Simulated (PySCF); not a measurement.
## [Sm(CO)]3+ at several levels of theory

Computed with PySCF 2.14.0 (density fitting, no spin-orbit coupling) at the geometry relaxed with PBE0:

```xyz
3
[Sm(CO)]3+ (singlet in the valence; each metal's 4f electrons, 5 of them, lie in its core potential, out of spins and levels)
Sm    0.0000    0.0000   -0.6100
C     0.0000    0.0000    2.0171
O     0.0000    0.0000    3.1283
```

```json
{"level": "PBE0", "basis": "Sm lcecp-1-SVP with ECP51, C def2-SVP, O def2-SVP", "state": "singlet", "HOMO (eV)": "-28.51", "gap (eV)": "7.33", "charge on Sm1 (e)": "2.67", "population of f-type functions on Sm1 (polarisation alone where 4f lies in the core)": "0.01", "dipole about the centre of mass (D)": "2.30", "largest force component (eV/Å)": "0.00"}
{"level": "r2SCAN", "basis": "the same", "state": "singlet", "HOMO (eV)": "-27.17", "gap (eV)": "5.62", "charge on Sm1 (e)": "2.67", "population of f-type functions on Sm1 (polarisation alone where 4f lies in the core)": "0.01", "dipole about the centre of mass (D)": "2.23", "largest force component (eV/Å)": "0.78"}
{"level": "BLYP", "basis": "the same", "state": "singlet", "HOMO (eV)": "-26.70", "gap (eV)": "4.58", "charge on Sm1 (e)": "2.60", "population of f-type functions on Sm1 (polarisation alone where 4f lies in the core)": "0.01", "dipole about the centre of mass (D)": "1.78", "largest force component (eV/Å)": "2.27"}
```

In the lcecp rows the 4f levels are missing from HOMO and gap, and the state counts the valence alone.

Charges are Mulliken's, which hang on the basis. The relaxation used the grid (50, 194), these runs (75, 302) or, all-electron (x2c bases, spin-free X2C Hamiltonian), (99, 590).

Question: What does PBE0 with Sm lcecp-1-TZVP with ECP51, C def2-TZVP, O def2-TZVP give here?

Answer: state singlet, HOMO (eV) -28.39, gap (eV) 7.28, charge on Sm1 (e) 2.70, population of f-type functions on Sm1 (polarisation alone where 4f lies in the core) 0.01, dipole about the centre of mass (D) 2.20, largest force component (eV/Å) 0.65. Time: 4.8 s on 2 threads of Arm Neoverse V1 (shared host), from free ions and atoms.

In the first row's basis the gap widens with exact exchange: 4.6 to 5.6 eV for BLYP, r2SCAN (none); 7.3 eV for PBE0 (a fixed share).

An lcecp potential fixes the number of 4f electrons, so in runs with it no electron can move into or out of that shell.
